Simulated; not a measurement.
**Worked example: GaH2Cl + CHBr2I → GaH2I + CHBr2Cl**

Species: GaH2Cl `[Cl][GaH2]`, singlet; CHBr2I (dibromoiodomethane) `BrC(Br)I`, singlet; GaH2I `[GaH2][I]`, singlet; CHBr2Cl (chlorodibromomethane) `ClC(Br)Br`, singlet. The partners trade Cl for I: Ga–Cl and C–I bonds give way to Ga–I and C–Cl.

Shapes, held fixed at every level: PBE0-D4/def2-TZVP. Programs: an electronic-structure code. The zero-point and thermal change to 298 K, harmonic and unscaled (PBE0-D4/def2-TZVP), is +0.8 kJ/mol.

At CCSD(T)/def2-TZVPP; 1 Eh = 2625.50 kJ/mol:

| species | energy (Eh) |
| --- | --- |
| GaH2Cl | -2384.429188 |
| CHBr2I | -5481.173576 |
| GaH2I | -2221.839470 |
| CHBr2Cl | -5643.761197 |

Question: Work out ΔH(298 K) of the reaction at this level.

Answer: 
1. Products less reactants: (-2221.839470) + (-5643.761197) − [(-2384.429188) + (-5481.173576)] = 0.002097 Eh = +5.5 kJ/mol.
2. With the thermal change: +5.5 + (+0.8) = +6.3 kJ/mol.

Other levels give -5.3 (SPW92/def2-TZVPP) to +5.2 kJ/mol (CCSD/def2-TZVPP). No measured value is set beside it here. For atoms past krypton def2 sets carry core potentials with scalar relativity. Relativity is left out for Br, Ga. Outer-core shells of Br, Ga, I are correlated in most correlated rows, in sets that cover them unevenly. The median of the other levels is -2.0 kJ/mol.

Timing: 24 timed runs behind this (inputs of 4 to 5 atoms) needed 0.3 to 51 s of wall time each (median 2.4 s), on 2 to 4 threads of Arm Neoverse V1 or Arm Neoverse V2 (where recorded). Some hosts were shared, and the program was a development build.
